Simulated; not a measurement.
One start relaxed at several levels (unnamed code in def2-TZVP with def2 ECPs; PBE unrestricted, r2SCAN unrestricted, B3LYP (VWN5) unrestricted, PBE0 unrestricted): GeI2, multiplicity 1.

```xyz
3

Ge    -0.0194     0.0261     1.0653
I      1.0332    -1.7508    -0.5306
I     -1.0138     1.7247    -0.5347
```
Charge 0, spin multiplicity 1.

Bonds are judged by distance (1.2 times the sum of covalent radii, 1.32 for bridging hydrogen, 1.5 where pieces are held stiffly; atoms across a flat four-ring of two O, N, S or halogen bridges, and doubly bridged s-block atoms, are not joined).

```csv
level,first stationary point,lowering from it (kcal/mol),final structure,point group,Ge–I bonds (Å),lowest mode (cm⁻¹),"rough cost (core-s, shared machine)"
PBE,minimum,0.0,"same bonds, bent, 103°",C2v,2.580 to 2.581,69,60
r2SCAN,minimum,0.0,"same bonds, bent, 103°",C2v,2.558,75,100
B3LYP (VWN5),minimum,0.0,"same bonds, bent, 104°",C2v,2.588,71,100
PBE0,minimum,0.0,…,C2v,…,74,200
```

Estimate the withheld PBE0 entries.


- PBE0, final structure: same bonds, bent, 102°
- PBE0, Ge–I bonds (Å): 2.554

No other multiplicity that converged ends lower. At the end point <S²> = 0.00. Spin–orbit coupling is left out, which matters for heavy atoms.
